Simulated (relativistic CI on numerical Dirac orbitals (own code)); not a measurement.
**Sensitivity of the levels of Bh54+ to α and to the nuclear radius**

Calculated at this level of theory: Dirac-Coulomb-Breit CI, orbitals from a KLI potential per configuration, derivatives by finite differences, unscaled Slater integrals, QED left out (own radial code, finite nucleus).

CI space (outside the closed core [Kr] 4d10): 4f7.

With x = (α/α₀)² − 1 an excitation energy changes as ω = ω₀ + qx; K = 2q/ω₀ is the relative enhancement. Terms are leading LS components, so labels can repeat. The field-shift factor is F = δν/δ⟨r²⟩ for the transition from the lowest level.

Lowest level 4f7 4D°_7/2.

```csv
Level,ω₀ (cm⁻¹),q (cm⁻¹),F (GHz/fm²)
4f7 6P°_7/2,189074,240800,62.8
4f7 4H°_9/2,249825,226000,63.1
4f7 4F°_5/2,251296,233300,64.5
4f7 4K°_17/2,263091,217100,62.9
4f7 2H°_11/2,288173,228600,66.1
4f7 4D°_7/2,289676,239800,68.3
4f7 2I°_13/2,295008,224500,65.8
4f7 4S°_3/2,307781,254600,72.3
4f7 2G°_9/2,310800,229600,67.4
4f7 4I°_15/2,321407,232000,69
4f7 4H°_11/2,345271,235300,70.7
4f7 4D°_5/2,351363,247000,73.2
4f7 4H°_13/2,363405,232100,71
```

At this charge energies of transitions that change n are usually good to better than 1 %, and those within a shell (Δn = 0) to a few per cent.

Which transition from the lowest level has the largest |K|?

4f7 6P°_7/2 at 189074 cm⁻¹, K = 2.55.
